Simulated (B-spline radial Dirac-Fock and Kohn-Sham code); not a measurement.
Dipole and non-dipole photoemission parameters of Lv 6s

System: the Lv atom in the configuration [Rn] 5f14 6d10 7s2 7p4 (predicted ground configuration); threshold 198.6 eV (orbital energy of the model). Calculated with an atomic code on a B-spline grid, using Dirac-Hartree-Slater photoionisation with a Latter tail; cross sections with all multipoles, angular parameters from the dipole term and its interference with E2.

Input file task.json (cfg lists n, l and occupation; rrms is the nuclear radius in fm):

```json
{"items": [{
  "Z": 116,
  "q": 0,
  "cfg": [[1, 0, 2], [2, 0, 2], [2, 1, 6], [3, 0, 2], [3, 1, 6], [3, 2, 10], [4, 0, 2], [4, 1, 6], [4, 2, 10], [4, 3, 14], [5, 0, 2], [5, 1, 6], [5, 2, 10], [5, 3, 14], [6, 0, 2], [6, 1, 6], [6, 2, 10], [7, 0, 2], [7, 1, 4]],
  "A": 293,
  "rrms": 6.1226,
  "do": "xps",
  "hv": [56.8, 66.1, 75.2, 80, 81.1, 82.8, 92.8, 100, 119.0, 150, 215.0, 257.0, 316.0, 440.0, 503.0, 532.0, 800, 1650.0, 1780.0, 1910.0, 2220.0, 2260.0, 2400.0, 4000, 5390.0, 5414.7, 8140.0, 8250.0, 9251.7, 15000]
}]}
```

Launch: `python xray2_run.py task.json out`

| hν (eV) | σ (kb) | β | γ |
| --- | --- | --- | --- |
| 215 | 201 | -0.145 | 0.229 |
| 257 | 127 | -0.316 | 0.119 |
| 316 | 78.1 | -0.464 | 0.017 |
| 440 | ? | ? | ? |
| 503 | 29.4 | -0.560 | -0.055 |
| 532 | 26.3 | -0.549 | -0.047 |
| 800 | 12.4 | -0.379 | 0.098 |
| 1650 | 3.67 | 0.141 | 0.600 |
| 1780 | 3.24 | 0.195 | 0.654 |
| 1910 | 2.89 | 0.245 | 0.704 |
| 2220 | 2.27 | 0.354 | 0.808 |
| 2260 | 2.20 | 0.367 | 0.820 |
| 2400 | 2.00 | 0.409 | 0.860 |
| 4000 | 0.867 | 0.729 | 1.101 |
| 5390 | 0.529 | 0.882 | 1.117 |
| 5414.7 | 0.525 | 0.884 | 1.117 |
| 8140 | 0.268 | 1.071 | 0.996 |
| 8250 | 0.262 | 1.076 | 0.988 |
| 9251.7 | 0.216 | 1.122 | 0.919 |
| 15000 | 0.0926 | 1.280 | 0.496 |

Q: Give the values at 440 eV.

A: σ = 38.3 kb, β = -0.568, γ = -0.058.
